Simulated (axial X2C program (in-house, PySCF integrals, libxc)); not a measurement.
FeAt: cheaper levels and CCSD(T), 2c

Computed with an in-house relativistic program for diatomic molecules. Two-component (2c) means X2C with spin–orbit coupling and atomic mean-field two-electron Coulomb and Gaunt terms. Basis: At dyall-cv3z [12s14p10d5f1g], Fe dyall-cv3z [9s10p6d3f2g] (cores contracted in-house); Gaussian nuclei, density fitting, unrestricted open shells. Masses: At 209.987 u, Fe 55.935 u.

State: Ω = 9/2 (⟨Sz⟩ = 2.49, ⟨Lz⟩ = 2.01 at HF); fragments At + Fe.

```tsv
level	Re (Å)	ωe (cm⁻¹)
PBE0	2.644	205.4
HF	2.742	198.6
MP2	2.672	208.8
CCSD	2.677	206.6
BLYP	2.651	185.7
```

Correlated methods: 15 electrons correlated (number of frozen shells: At 5 s, 4 p, 3 d, 1 f; Fe 3 s, 2 p), 285 virtual spin orbitals or spinors in MP2, 90 natural virtuals in coupled cluster.

CCSD(T), same Hamiltonian and basis:

Re = 2.673 Å, ωe = 207.0 cm⁻¹; T1 = 0.018 (Lee–Taylor normalisation).

Q: Give the differences from CCSD(T) in the columns below.

A: 

| level | ΔRe (Å) | Δωe (cm⁻¹) |
| --- | --- | --- |
| PBE0 | -0.029 | -1.6 |
| HF | 0.069 | -8.4 |
| MP2 | -0.001 | 1.8 |
| CCSD | 0.004 | -0.4 |
| BLYP | -0.022 | -21.3 |

Occupations by symmetry block were frozen at the best pattern of an incomplete PBE0 search. De is not given where an atomic determinant may have missed its ground term or J level, or where the truncated virtual space spoils (T). Density functionals use the spin component along the axis (collinear). Coupled cluster ran in a truncated set of natural virtual spinors; the MP2 energy of the rest was added. (T) has no such correction and the atoms are truncated less, which lowers De at CCSD(T) by a hundredth of an eV or more. The functionals have no current-density term, which raises determinants with orbital currents, atoms included. With several unpaired electrons one determinant need not be a pure state. A state of lower Ω lies just above, and one determinant can place such states too high, so the state shown need not be the lowest. The search has Ω = 7/2 only 0.00 eV up. At some level and bond length an empty orbital lies below a filled one. With the outer-core shells frozen, correlated bond lengths of heavy atoms tend to come out a few hundredths of an ångström too long. The lowest spin-free determinant has another configuration (M_S = 5/2, Λ = 0), so the order of states is uncertain and this need not be the ground state.

Run times: 5 timed runs behind this (inputs of 2 atoms) took 3.4 to 52 s of wall time each (median 11 s), on one thread of AMD EPYC 9B45 (Zen 5). The hosts were shared with other jobs.
